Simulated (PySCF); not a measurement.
## Substituent effects on chemical shifts

Parent skeleton `[CH3:1][CH:2]=[CH:3][SiH3:4]`; one hydrogen on atom 3 is replaced by X. Hydrogens on one atom are averaged.

[PySCF 2.14: geometry from GFN2-xTB; shieldings: GIAO PBE0/pcSseg-1; rapidly exchanging positions averaged; a single conformation; relativity neglected; no solvent]

Chemical shifts δ = σref − σ; TMS for 13C (σref 186.93), 29Si (σref 349.16), 1H (σref 31.72), all at this level.

**Question.** Order these by the shift of C3, most shielded first.
A. X = C(S)CH3
B. X = NMe2
C. X = 2-pyridyl
D. X = F

**Answer.** C (144.9 ppm), A (151.8 ppm), B (154.5 ppm), D (167.4 ppm).

**Question.** Order these by the shift of Si4, most shielded first.
A. X = NMe2
B. X = C(S)CH3
C. X = 2-pyridyl

**Answer.** C (-99.5 ppm), A (-86.0 ppm), B (-64.0 ppm).

**Question.** Order these by the shift of H(C2), most shielded first.
A. X = 2-pyridyl
B. X = NMe2
C. X = F
D. X = C(S)CH3

**Answer.** B (5.91 ppm), C (6.34 ppm), D (6.65 ppm), A (7.71 ppm).

Time and hardware: 4 timed runs behind this (PBE0/pcSseg-1 NMR shielding; inputs of 12 to 21 atoms) needed 50 s to 3.4 min of wall time each, on one thread of Intel Xeon at 2.5 GHz. The hosts were shared with other jobs, which can slow a run.
